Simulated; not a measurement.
The numbers below are computed, except where a source is named.
Bk II, 96 electrons, occupied as [Hg] 5f9 6p5 7s2 (not the ground configuration). Code: a radial shooting solver on a logarithmic mesh with Libxc functionals. Model: scalar-relativistic Kohn-Sham, PBE, spin-polarised, spherical densities, point nucleus; open shells are filled with parallel spins first (spin-orbit coupling, left out, can overturn this in heavy ions).

Radial electron density D(r) = 4 pi r^2 rho(r):

r (bohr)   D(r) (e/bohr)    spin D(r)
0.0006062          15.91  -0.00000666
0.0007114          19.53  -0.00000750
0.0008282          23.64  -0.00000804
0.0009719          28.78  -0.00000798
0.001141           34.87  -0.00000666
0.001338           42.00  -0.00000301
0.001571           50.25   0.00000476
0.001828           59.13    0.0000186
0.002146           69.53    0.0000445
0.002518           80.88    0.0000895
0.002955           92.88     0.000166
0.003468           105.1     0.000291
0.004037           116.3     0.000483
0.004737           126.9     0.000802
0.005559           135.4      0.00130
0.006524           140.9      0.00207
0.007595           142.8      0.00316
0.008913           141.1      0.00482
0.01046            136.3      0.00715
0.01227            130.1       0.0103
0.0144             125.2       0.0142
0.01677            124.6       0.0186
0.01968            130.8       0.0231
0.02309            144.9       0.0267
0.0271             164.2       0.0276
0.0318             182.8       0.0244
0.03702            193.0       0.0170
0.04344            190.9      0.00678
0.05098            176.7     0.000331
0.05983            160.0      0.00861
0.07021            153.5       0.0448
0.08174            162.5        0.115
0.09592            180.4        0.233
0.1126             188.3        0.400
0.1321             172.7        0.623
0.155              141.9        0.902
0.1805             121.0         1.18
0.2118             122.6         1.35
0.2485             136.4         1.22
0.2916             135.4        0.749
0.3422             109.3        0.185
0.3984             76.37      0.00701
0.4675             53.78        0.549
0.5487             47.37         1.78
0.6439             45.81         3.24
0.7556             40.02         4.41
0.8796             31.30         5.00
1.032              22.91         5.04
1.211              16.90         4.52
1.422              12.32         3.58
1.655              8.527         2.51
1.942              5.241         1.47
2.279              3.020        0.735
2.674              1.797        0.309
3.138              1.170        0.102
3.654             0.7887       0.0190
4.288             0.4635     -0.00970
5.032             0.2217      -0.0121
5.905            0.08235     -0.00708
6.929            0.02258     -0.00269
8.067           0.004738    -0.000723
9.466          0.0006153    -0.000117

D(r) has 4 maxima, at r = 0.00766, 0.0392, 0.111, 0.269 bohr, and minima at 0.0159, 0.0691, 0.192 bohr, inside which lie 1.83, 10.76, 30.16 electrons.

Timing: the calculation behind this took 0.54 s of wall time on one thread (processor not recorded).
